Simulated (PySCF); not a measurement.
**UHF on Rn (radon, neutral)**

Configuration: [Xe] 4f14 5d10 6s1 6p6 7s1, high-spin 3S determinant (an excited configuration). All numbers are calculated (PySCF 2.14, scalar relativity through the core potential, in aug-cc-pVTZ-PP with one added diffuse shell each of d, f type with ECP60MDF (6s5p5d3f, 67 functions)).

| Property | Result |
| --- | --- |
| Total energy | -286.636819 hartree |
| One-electron energy | -493.9193 hartree |
| Hartree (Coulomb) energy | 226.4468 hartree |
| Exchange energy | -19.1643 hartree |
| ⟨S²⟩ | 2.0089 |
| ⟨L²⟩ | 0.000 |
| Sum of ⟨r⟩ | 39.03 bohr |
| Sum of ⟨r²⟩ | 90.92 bohr² |

| shell | electrons | mean orbital energy (eV) | rms radius, mean of both spins (bohr) |
| --- | --- | --- | --- |
| 5s α | 1 | -232.88 | 0.829 |
| 5s β | 1 | -232.12 | 0.829 |
| 5p α | 3 | -156.90 | 0.931 |
| 5p β | 3 | -156.48 | 0.931 |
| 5d α | 5 | -62.945 | 1.15 |
| 5d β | 5 | -62.368 | 1.15 |
| 6s α | 1 | -35.083 | 1.97 |
| 6p α | 3 | -16.289 | 2.53 |
| 6p β | 3 | -13.438 | 2.53 |
| 7s α | 1 | -3.358 | 5.39 |

Energies and moments cover only the electrons outside the core potential. Spin-orbit coupling, which splits the p, d and f shells strongly at this Z, is absent. The outer electron is Rydberg-like, and this basis confines it to a smaller radius and binds it less than a complete one would.
